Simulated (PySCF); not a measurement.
## Reproducing measurements on carbonyl selenide

**Experimental background.**

NIST CCCBDB Release 22 (SRD 101), experimental dipoles lists, for the gas: dipole moment (microwave Stark effect, vibrational ground state) 0.754 D.

The results are set against them at the end.

Carbonyl selenide, COSe.
Numbering: `[O:1]=[C:2]=[Se:3]`

Geometry (PBE0-D3(BJ)/def2-TZVP, Å), atoms numbered from 1 in this order:
```xyz
3
COSe angstrom
O     -1.1792    0.8095    0.0059
C     -0.1843    0.2343   -0.0030
Se     1.2928   -0.6204   -0.0162
```

The PySCF runs (gas phase, on this PBE0-D3(BJ)/def2-TZVP geometry; no spin–orbit coupling):

```csv
level,job,basis functions,wall time
"PBE0-D3(BJ)/def2-TZVP, grid level 2",geometry optimisation from a GFN2-xTB start shaken at random,110,21 s
B97-2/pcSseg-2,shieldings,135,8.1 s
KT3/pcSseg-2,shieldings,135,12 s
PBE0/pcSseg-2,"shieldings, charges and field gradients, density and orbital grids written",135,13 s
wB97X-D/pcSseg-2,shieldings,135,10 s
CAM-B3LYP/aug-cc-pVTZ,"10 singlets by full TDDFT, 4 Tamm–Dancoff triplets, polarisability",151,14 s
PBE0/aug-cc-pVTZ,"10 singlets by full TDDFT, 4 Tamm–Dancoff triplets, polarisability, dynamic polarisability, density and orbital grids written",151,16 s
wB97X-D/aug-cc-pVTZ,"10 singlets by full TDDFT, 4 Tamm–Dancoff triplets, polarisability, ΔSCF ions",151,23 s
```

Hardware: one thread, Arm Neoverse N1 (aarch64) (shared host).

Results beside the measurements:

**Dipole moment.** Measured: 0.754 D (NIST CCCBDB Release 22 (SRD 101), experimental dipoles).

```csv
level,computed (D),computed − measured (D),% (from the printed values)
PBE0-D3(BJ)/def2-TZVP,0.716,-0.038,-5
B97-2/pcSseg-2,0.763,+0.009,+1
KT3/pcSseg-2,0.824,+0.070,+9
PBE0/pcSseg-2,0.758,+0.004,+1
wB97X-D/pcSseg-2,0.738,-0.016,-2
CAM-B3LYP/aug-cc-pVTZ,0.741,-0.013,-2
PBE0/aug-cc-pVTZ,0.755,+0.001,0
wB97X-D/aug-cc-pVTZ,0.730,-0.024,-3
```

The computed dipoles belong to one fixed geometry; measured ones are averaged over vibrations unless marked μe. Magnitudes are compared, not signs.

The geometry is computed, not the measured one. Where a level misses, the cause wasn't examined.
